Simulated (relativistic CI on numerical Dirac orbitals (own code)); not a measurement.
**Sensitivity of the levels of Rg XXXVII to α and to the nuclear radius**

Calculated at this level of theory: Dirac-Coulomb-Breit CI, separate exchange-only KLI orbitals for each configuration, derivatives by finite differences, unscaled Slater integrals, QED left out (own radial code, finite nucleus).

CI space (outside the closed core [Kr] 4d10 4f14): 5s2 5p6 5d7, 5s2 5p6 5d6 5f, 5s2 5p5 5d8, 5s2 5p4 5d9, 5s2 5p6 5d6 6s, 5s 5p6 5d8, 5s2 5p6 5d5 6s2, 5p6 5d9. Levels of other configurations are missing.

With x = (α/α₀)² − 1 an excitation energy changes as ω = ω₀ + qx; K = 2q/ω₀ is the relative enhancement. Terms are leading LS components, so labels can repeat. The field-shift factor is F = δν/δ⟨r²⟩ for the transition from the lowest level.

Lowest level 5s2 5p6 5d7 4F_9/2.

```tsv
Level	ω₀ (cm⁻¹)	q (cm⁻¹)	K	F (GHz/fm²)
5s2 5p6 5d7 2P_3/2	29580	799.9	0.0541	-0.251
5s2 5p6 5d7 2D_5/2	50040	3865	0.154	4.27
5s2 5p6 5d7 4F_7/2	279590	295700	2.12	110
5s2 5p6 5d7 4F_9/2	299638	293200	1.96	110
5s2 5p6 5d7 4P_3/2	303337	295700	1.95	114
5s2 5p6 5d7 4P_5/2	310434	297900	1.92	115
5s2 5p6 5d7 2P_1/2	312663	296100	1.89	107
5s2 5p6 5d7 2H_11/2	324668	293300	1.81	113
5s2 5p6 5d7 2F_7/2	339901	296400	1.74	116
5s2 5p6 5d7 2F_5/2	347439	292200	1.68	118
5s2 5p6 5d7 2D_3/2	394466	295800	1.5	120
5s2 5p6 5d7 4F_5/2	578635	589900	2.04	219
5s2 5p6 5d7 4P_3/2	588596	591900	2.01	219
```

At this charge energies of transitions that change n are usually good to better than 1 %, and those within a shell (Δn = 0) to a few per cent. Terms inside the open d or f shell come out 10 to 20 % too wide with unscaled integrals.
